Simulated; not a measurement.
Question: Coulomb parameter of the 5f shell of the fermium ion Fm3+ in the model configuration [Rn] 5f9.5 7p1.5, as a second difference U = [E(n + 0.5) + E(n - 0.5) - 2 E(n)] / (0.5)^2 with all orbitals relaxed. "Bare": the charge of the atom changes with n. "Screened": the 7p shell takes up the change at fixed total charge, which measures U(5f,5f) + U(7p,7p) - 2 U(5f,7p). All-electron calculation, Dirac Kohn-Sham, LDA (Slater exchange, Perdew-Wang correlation), spin-unpolarised, spherical densities, point nucleus; open shells are shared between the two j in proportion to 2j + 1. Program: a radial shooting solver on a logarithmic mesh with Libxc functionals. Estimate both.

Answer: U(bare) = 16.647 eV, U(screened by 7p) = 6.625 eV.

Run times: 5 timed runs behind this took 0.3 to 0.31 s of wall time each (median 0.3 s), on one thread (processor not recorded).
